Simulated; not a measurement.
The same group exchange along the group Mg, Zn, Cd.

Gas-phase electronic energies from the program, PBE0-D4/def2-TZVP geometries. CBS: MP2 limit from def2 TZ/QZ plus the TZ coupled-cluster correction, frozen cores. This one scheme is used for every species. Functionals use def2-TZVPP. def2 core potentials past Kr. For Cd, Mg outer-core shells are correlated without core-valence functions, which leaves a few kJ/mol of doubt a bond. Scalar relativity is left out up to krypton. Each species was taken in one conformer, which may not be the lowest.

```tsv
reaction	revPBE-D4 (kcal/mol)
`[NH2][Mg][O][SiH3]` + CH₃OH → `O[SiH3]` + `C[O][Mg][NH2]`	8.8
`[NH2][Zn][O][SiH3]` + CH₃OH → `O[SiH3]` + `C[O][Zn][NH2]`	6.3
`[NH2][Cd][O][SiH3]` + CH₃OH → `O[SiH3]` + `C[O][Cd][NH2]`	6.1
```

Q: Give the CCSD(T)/CBS values in the same order. (An estimate is asked.)

A: Computed: 10.0, 8.4, 8.2 kcal/mol.

Largest T1 diagnostic: 0.016, for `C[O][Zn][NH2]`.

Wall-clock times of runs on species here: CCSD(T)/def2-TZVPP single point (6 runs), 5.5 s to 3.3 min each. They ran on 2 to 4 threads of various Arm Neoverse and Intel Xeon processors (where recorded). Some shared hosts; development build.
